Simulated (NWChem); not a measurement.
# C2H10Al2O6; SMILES of its parts [Al]([O]C)([OH])[OH].[OH][Al]([O]C)[OH]

```xyz
20

Al     0.0231    -1.3998     0.0943
Al    -0.0231     1.3998    -0.0943
O      1.1670    -0.0024    -0.2768
C      2.5728     0.0217    -0.1170
H      2.8862    -0.8143     0.5263
H      3.0703    -0.0621    -1.0955
H      2.8747     0.9668     0.3597
O      0.5710    -2.1104     1.5511
H      0.4903    -3.0520     1.7077
O     -0.4559    -2.4714    -1.1496
H     -0.7163    -2.2172    -2.0349
O     -1.1670     0.0024     0.2768
C     -2.5728    -0.0217     0.1170
H     -2.8862     0.8143    -0.5263
H     -2.8747    -0.9668    -0.3597
H     -3.0703     0.0621     1.0955
O      0.4559     2.4714     1.1496
H      0.7163     2.2172     2.0349
O     -0.5710     2.1104    -1.5511
H     -0.4903     3.0520    -1.7077
```
Atoms are numbered in this order, from 1.

Computed with NWChem. Pople sets run with spherical d functions. All runs use the structure optimised with PBE0/def2-SVP. No frequency run checked for a minimum. Atomic charges in e: unrestrained fits to the electrostatic potential beside Mulliken populations; buried atoms are poorly determined by the fit.

For level B3LYP/def2-SVP:

```
Property      Result
------------  ------
ESP Al1         1.12
Mulliken Al1    0.86
ESP Al2         1.12
Mulliken Al2    0.86
ESP O3         -0.49
Mulliken O3    -0.62
Mulliken C4     0.22
ESP O8         -0.85
Mulliken O8    -0.45
```

Task: What are these values for level Hartree-Fock/6-31G*?

Result: 
| Quantity | Value |
|---|---|
| ESP Al1 | 1.36 |
| Mulliken Al1 | 1.49 |
| ESP Al2 | 1.36 |
| Mulliken Al2 | 1.49 |
| ESP O3 | -0.61 |
| Mulliken O3 | -0.91 |
| Mulliken C4 | -0.15 |
| ESP O8 | -0.98 |
| Mulliken O8 | -0.96 |
